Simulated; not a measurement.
Reaction (hydrogenolysis of a B–N bond): `COB(N)[SiH3]` + H₂ → `COB[SiH3]` + NH₃

Calculated with an electronic-structure code (gas phase, PBE0-D4/def2-TZVP geometries, no zero-point term in ΔE). CCSD(T)/CBS is the MP2 limit (def2-TZVPP, def2-QZVPP) plus CCSD(T) − MP2 in def2-TZVPP, frozen cores. This one scheme is used for every species. Functionals use def2-TZVPP. B3LYP here is the variant with VWN-RPA as its local correlation; programs differ in this. One conformer a species, not always the lowest.

```json
{"level": "PBE-D4", "ΔE (kJ/mol)": "96.0", "difference from CCSD(T)/CBS": "6.7"}
{"level": "r2SCAN-D4", "ΔE (kJ/mol)": "98.9", "difference from CCSD(T)/CBS": "9.6"}
{"level": "B3LYP-D4", "ΔE (kJ/mol)": "93.9", "difference from CCSD(T)/CBS": "4.6"}
{"level": "ωB97X-V", "ΔE (kJ/mol)": "90.9", "difference from CCSD(T)/CBS": "1.6"}
{"level": "ωB97M-V", "ΔE (kJ/mol)": "94.3", "difference from CCSD(T)/CBS": "5.0"}
{"level": "B2PLYP", "ΔE (kJ/mol)": "87.5", "difference from CCSD(T)/CBS": "-1.8"}
{"level": "PBE", "ΔE (kJ/mol)": "89.4", "difference from CCSD(T)/CBS": "0.1"}
{"level": "r2SCAN", "ΔE (kJ/mol)": "97.0", "difference from CCSD(T)/CBS": "7.7"}
{"level": "PBE0", "ΔE (kJ/mol)": "88.7", "difference from CCSD(T)/CBS": "-0.6"}
{"level": "CCSD/def2-TZVPP", "ΔE (kJ/mol)": "85.0", "difference from CCSD(T)/CBS": "-4.3"}
{"level": "CCSD(T)/def2-TZVPP", "ΔE (kJ/mol)": "89.0", "difference from CCSD(T)/CBS": "-0.3"}
{"level": "HF/def2-QZVPP", "ΔE (kJ/mol)": "71.9", "difference from CCSD(T)/CBS": "-17.4"}
{"level": "SCS-MP2/def2-QZVPP", "ΔE (kJ/mol)": "88.7", "difference from CCSD(T)/CBS": "-0.6"}
{"level": "HF/CBS(def2)", "ΔE (kJ/mol)": "71.9", "difference from CCSD(T)/CBS": "-17.4"}
{"level": "MP2/CBS(def2)", "ΔE (kJ/mol)": "96.0", "difference from CCSD(T)/CBS": "6.7"}
{"level": "CCSD/CBS(def2)", "ΔE (kJ/mol)": "85.3", "difference from CCSD(T)/CBS": "-4.0"}
{"level": "CCSD(T)/CBS", "ΔE (kJ/mol)": "89.3", "difference from CCSD(T)/CBS": "0"}
```

Largest T1 diagnostic among the species: 0.014.

In def2-TZVPP, CCSD(T) changes the Hartree–Fock value by +16.5 kJ/mol (the triples alone add +4.0 kJ/mol) and MP2 changes it by +23.1 kJ/mol. The D4 term adds +10.5 kJ/mol with B3LYP and +5.8 kJ/mol with PBE0; it sums over pairs of atoms, weighted by their polarisabilities, and B3LYP, whose exchange is more repulsive, gets the larger term.

CCSD(T)/CBS has its own doubt, a few kJ/mol and more with outer-core shells, so smaller differences from it don't rank the levels.

Wall-clock times of runs on species here (2 to 13 atoms): PBE0-D4/def2-TZVPP single point (4 runs), 0.05 to 2.6 s each on 2 to 4 threads; PBE-D4/def2-TZVPP single point (4 runs), 0.1 to 2.5 s each on 2 to 4 threads; r2SCAN-D4/def2-TZVPP single point (4 runs), 0.2 to 4.4 s each on 2 to 4 threads; CCSD(T)/def2-QZVPP single point (2 runs), 0.15 to 10 s each on 2 threads; PBE0-D4/def2-TZVP relaxation (4 runs), 0.15 to 20 s each on 2 to 4 threads; CCSD(T)/def2-TZVPP single point (4 runs), 0.1 s to 3.2 min each on 2 to 4 threads. They ran on various AMD EPYC and Intel Xeon processors (where recorded). Some hosts were shared, so the times are rough. The program was a development build.
